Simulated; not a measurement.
Geometry (Å), basis STO-3G:
```xyz
4

Sb     0.00997    -0.02854     0.00454
H     -1.73238    -0.67159    -0.02718
H     -0.54626     1.56382    -0.24857
H      1.77022     0.56327     0.04439
```

Output of a run of the program:

```
WARN dft: RAYON_NUM_THREADS=1 ignored (pool sized by the plan → 1); use --threads N
Functional definition: HF
integrals: 0.01 GiB planned
305 factors; integrals over basis functions are off by at most 2.5e-5 eV
mean field: 0.09 GiB planned
mean field evaluation 1: about -170150.9124 eV, gradient 4.1e0 eV
mean field evaluation 2: about -170150.9501 eV, gradient 4.1e0 eV
mean field evaluation 4: about -170151.2668 eV, gradient 7.7e-1 eV
mean field evaluation 8: about -170151.2867 eV, gradient 7.0e-3 eV
mean field evaluation 16: about -170151.2473 eV, gradient 2.3e-1 eV
mean field -170151.28673011 eV, -6252.9444546472 hartree, gradient 1.7e-6 eV, S^2 2.061798; 0 other end points of the search recorded, 0 dependent functions left out
23 core orbitals not correlated
reference -170151.28673011 eV, -6252.9444546472 hartree; 5, 3 occupied and 2, 4 virtual orbitals, 305 factors
second order -0.76063293 eV of doubles, -0.00000000 eV of singles
coupled cluster: 0.04 GiB planned
cycle   1  -1.07315709 eV  change   -3.1e-1 eV  update   6.1e-2
cycle   2  -1.33887525 eV  change   -2.7e-1 eV  update   3.3e-2
cycle   3  -1.35675382 eV  change   -1.8e-2 eV  update   9.0e-3
cycle   4  -1.36410794 eV  change   -7.4e-3 eV  update   1.6e-3
cycle   5  -1.36148366 eV  change    2.6e-3 eV  update   6.0e-4
cycle   6  -1.36267711 eV  change   -1.2e-3 eV  update   1.8e-4
cycle   7  -1.36262709 eV  change    5.0e-5 eV  update   5.8e-5
cycle   8  -1.36254368 eV  change    8.3e-5 eV  update   2.2e-5
cycle   9  -1.36257947 eV  change   -3.6e-5 eV  update   6.6e-6
cycle  10  -1.36257386 eV  change    5.6e-6 eV  update   1.8e-6
perturbative correction -0.01036977 eV, -0.0003810819 hartree
Total energy: -170152.65967374 eV, -6252.9949093950 hartree
```

Write an input that produces this run.

Several could match; the one computed here: 
Input:
```yaml
crystal:
  periodic: [false, false, false]
  atoms:
    - {symbol: Sb, position_ang: [0.00996895, -0.02853913, 0.00453624]}
    - {symbol: H, position_ang: [-1.73237680, -0.67159349, -0.02717580]}
    - {symbol: H, position_ang: [-0.54625584, 1.56382242, -0.24856653]}
    - {symbol: H, position_ang: [1.77021627, 0.56326655, 0.04439416]}
basis:
  gaussian:
    orbitals: STO-3G
magnetization: {spin_polarized: true, initial_magnetization: 2}
correlation: {method: ccsd_t, electrons: outside_noble_gas}
```
